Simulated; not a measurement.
Values are calculated unless marked as measured or tabulated.
Isoelectronic series with 1 electrons, all held in the configuration 1s1, which need not be the ground one along the series. Level of theory: scalar-relativistic Kohn-Sham, PBE, spin-polarised, spherical densities, finite nucleus; open shells are filled with parallel spins first (spin-orbit coupling, left out, can overturn this in heavy ions); Fermi nuclear charge, rms radius of each element as measured or else 0.836 A^(1/3) + 0.57 fm (a radial shooting solver on a logarithmic mesh with Libxc functionals). Total energies (hartree) and mean radii <r> (bohr):

| ion | E (hartree) | 1s up |
|---|---|---|
| H | -0.50000 | 1.542 |
| F8+ | -40.49197 | 0.1670 |
| Cl16+ | -144.95746 | 0.08793 |
| Mn24+ | -314.99246 | 0.05940 |
| As32+ | -552.43151 | 0.04460 |
| Nb40+ | -859.95108 | 0.03550 |
| In48+ | -1241.22517 | 0.02928 |
| La56+ | -1701.1664 | 0.02474 |
| Tb64+ | -2246.2762 | 0.02125 |
| Ta72+ | -2885.1395 | 0.01846 |
| Tl80+ | -3629.3479 | 0.01615 |
| Ac88+ | -4494.4891 | 0.01419 |
| Bk96+ | -5502.4552 | 0.01247 |
| Db104+ | -6684.3628 | 0.01094 |

Time and hardware: 14 timed runs behind this took 0.04 to 5.2 s of wall time each (median 0.05 s), on one thread of Arm Neoverse N1. The hosts were shared with other jobs.
